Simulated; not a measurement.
One change: `OC[NH][GeH3]` becomes `SC[NH][GeH3]`.

PBE0-D4/def2-TZVP geometries, multiplicity 1. Each molecule was computed in one conformer, which needn't be the lowest.

Scalar relativity is left out up to krypton.

| property | `OC[NH][GeH3]` |
| --- | --- |
| LUMO energy (B3LYP/def2-TZVPP) / eV | 0.43 |
| LUMO energy (PBE0/def2-TZVPP) / eV | 0.72 |
| HOMO energy (PBE0/def2-TZVPP) / eV | -7.20 |
| HOMO–LUMO gap (PBE/def2-TZVPP) / eV | 5.70 |
| size of the dipole moment (ωB97M-V/def2-TZVPP) / D | 1.25 |
| HOMO–LUMO gap (B3LYP/def2-TZVPP) / eV | 7.40 |

Question: Give the same properties after the change, and the shifts. (Estimate.)

Answer: The calculation gave: 
```csv
property,`SC[NH][GeH3]`,shift
LUMO energy (B3LYP/def2-TZVPP) / eV,-0.14,-0.57
LUMO energy (PBE0/def2-TZVPP) / eV,0.12,-0.60
HOMO energy (PBE0/def2-TZVPP) / eV,-6.69,0.51
HOMO–LUMO gap (PBE/def2-TZVPP) / eV,4.67,-1.03
size of the dipole moment (ωB97M-V/def2-TZVPP) / D,1.15,-0.10
HOMO–LUMO gap (B3LYP/def2-TZVPP) / eV,6.31,-1.09
```

With PBE0 the HOMO rises by 0.51 eV and the LUMO falls by 0.60 eV, so the gap narrows by about 1.11 eV. PBE moves the HOMO by 0.40 eV and ωB97M-V by 0.60 eV. Dipoles are sizes alone; their direction can turn.

B3LYP here is the variant with VWN-RPA as its local correlation; programs differ in this.

Positive LUMOs are unbound, so they and the gaps depend on the basis.

Wall-clock times of runs on species here (11 atoms): PBE0-D4/def2-TZVPP single point (2 runs), 2.9 to 3 s each; wB97M-V/def2-TZVPP single point (2 runs), 11 to 12 s each; PBE0-D4/def2-TZVP relaxation (2 runs), 33 to 39 s each. They ran on 4 threads of Arm Neoverse V1 or Arm Neoverse V2. The hosts were shared, and the program was a development build.
